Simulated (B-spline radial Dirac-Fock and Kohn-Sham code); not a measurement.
**Kohn-Sham estimates against Dirac-Fock for the levels of Lr⁶²⁺**

System: lawrencium as Lr⁶²⁺ in the configuration 1s2 2s2 2p6 3s2 3p6 3d10 4s2 4p6 4d5.

The density-functional columns are spherical, spin-unpolarised Dirac-Kohn-Sham results without Breit or QED terms: −ε is minus the orbital energy of the initial state and ΔSCF the difference of two total energies. The reference in the last column comes from multi-electron Dirac-Fock with separately optimised hole states, Breit and Lamb-shift corrections added in first order. All numbers are from a radial atomic solver, in eV; a selection of levels is shown. The Kohn-Sham columns are given as differences from the reference. For the 1s level of heavy atoms much of the gap between ΔSCF and the reference is the Breit and QED part, -1107.6 eV here; for other levels the error of the functional can be larger.

| level | LDA −ε − DF | LDA ΔSCF − DF | Dirac-Fock |
| --- | --- | --- | --- |
| K (1s) | +140.1 | +1121.2 | 156643.3 |
| L1 (2s) | -215.7 | +8.3 | 33763.5 |
| L2 (2p1/2) | -115.2 | +172.2 | 32779.4 |
| L3 (2p3/2) | -192.7 | +21.7 | 26027.3 |
| M1 (3s) | -152.3 | -62.9 | 11486.3 |
| M2 (3p1/2) | -119.3 | -23.2 | 11046.6 |
| M3 (3p3/2) | -121.3 | -39.0 | 9387.8 |
| M4 (3d3/2) | -90.0 | +5.6 | 8733.0 |
| M5 (3d5/2) | -94.6 | -3.0 | 8423.0 |
| N1 (4s) | -67.0 | -20.5 | 5323.3 |
| N2 (4p1/2) | -44.3 | +3.3 | 5114.8 |
| N3 (4p3/2) | -48.9 | -6.3 | 4564.3 |
| N4,5 (4d) | -37.8 | +6.2 | 4210.2 |

Values without a named source are computed, but for edge energies of neutral atoms, which are taken from tables.
